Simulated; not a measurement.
Results of a calculation; reference values are marked as such.
Nb, configuration [Ar] 3d10 4s2 4p5 4d5 5s1 (not the ground configuration).

Code: a radial shooting solver on a logarithmic mesh with Libxc functionals. Model: scalar-relativistic Kohn-Sham, BLYP, spin-polarised, spherical densities, point nucleus; open shells are filled with parallel spins first (spin-orbit coupling, left out, can overturn this in heavy ions).

Energy parts (Ry):
total: -7638.32251
kinetic: 7865.15009
electron-nucleus: -18397.59283
Hartree: 3132.71409
exchange-correlation: -238.59385

Orbitals (lengths in bohr, moments of r in powers of bohr; <r^-3> diverges for s and p1/2):
orbital  occ.  eigenvalue (Ry)  <r^-3>   <1/r>
1s up       1        -1382.870       -   42.40
1s down     1        -1382.858       -   42.40
2s up       1        -193.5482       -   9.526
2s down     1        -193.5079       -   9.527
2p up       3        -172.8632    2348   9.274
2p down     3        -172.8271    2348   9.274
3s up       1        -32.38081       -   3.252
3s down     1        -32.34794       -   3.251
3p up       3        -25.62205   384.4   3.091
3p down     3        -25.58553   384.1   3.091
3d up       5        -14.56725   50.54   2.855
3d down     5        -14.51916   50.55   2.856
4s up       1         -4.44908       -   1.178
4s down     1         -4.19194       -   1.187
4p up       3         -2.68260   53.13   1.038
4p down     2         -2.41424   53.99   1.043
5s up       1         -0.31625       -  0.3601
4d up       5         -0.31443   3.179  0.6684

The highest occupied level is 4d up at -4.278 eV. Summed over all electrons, <r^2> = 57.53 bohr^2, which gives a Langevin (diamagnetic) susceptibility term of -45.6 x 10^-6 cm^3/mol. The density falls to 0.001 e/bohr^3 at r = 4.71 bohr. Spin moment in Bohr magnetons: 7.

The run behind this took 0.22 s of wall time on one thread (processor not recorded).
